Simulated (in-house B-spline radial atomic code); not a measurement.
**Binding energies in Hs⁶⁺**

NIST's tabulated ground configuration is [Rn] 5f14 6d2; each binding energy is the energy of the ion with one electron taken from that subshell, relaxed, less that of the parent. Level of theory: Dirac-Hartree-Fock, average of configuration, Fermi nucleus of rms radius 5.96664 fm; calculated with an all-electron radial atomic-structure program (B-spline basis). Energies include first-order Breit, QED and recoil terms.

```tsv
subshell	X-ray name	binding energy (eV)	-ε (eV)	relaxation (eV)
2s	L1	34848	35123.4	72.6
2p1/2	L2	33790.4	34081.2	80.2
2p3/2	L3	25072.8	25242.8	69.5
3s	M1	9378.7	9465.2	41.9
3p1/2	M2	8887.3	8977.0	44.1
3p3/2	M3	6782.7	6842.2	38.2
4s	N1	2715.5	2748.0	20.7
4p1/2	N2	2481	2513.8	21.1
4p3/2	N3	1886.1	1908.9	18.0
4f5/2	N6	947	966.6	19.4
4f7/2	N7	918.9	937.4	19.0
5s	O1	744.8	756.6	8.6
5p1/2	O2	641.8	653.1	8.3
5p3/2	O3	479.6	487.2	6.5
6s	P1	190.1	192.5	1.7
6p1/2	P2	152.3	154.4	1.5
5f5/2	-	126.8	130.6	4.0
5f7/2	-	122.4	125.9	3.8
6p3/2	P3	118.5	119.5	0.9
6d	-	75.13	75.52	0.39
```

Relaxation = -ε minus the binding energy without Breit, QED and recoil terms.

Emission lines follow as differences of binding energies, with λ = 12398.42 eV·Å / E:

```
 line       holes  energy (eV)  wavelength (Å)
L1-M3  2s → 3p3/2      28065.3         0.44177
L3-M1  2p3/2 → 3s      15694.1         0.79001
```

(1) What does it cost to remove two 6d electrons?

(2) What does it cost to remove both a 4p1/2 and a 4f5/2 electron?

Answers

(1) 164.22 eV, which is 13.96 eV more than the two single binding energies together.

(2) 3480.5 eV, which is 52.5 eV more than the two single binding energies together.

Run times: 41 timed runs behind this took 1.6 to 2.4 s of wall time each (median 1.9 s), on one thread (processor not recorded).
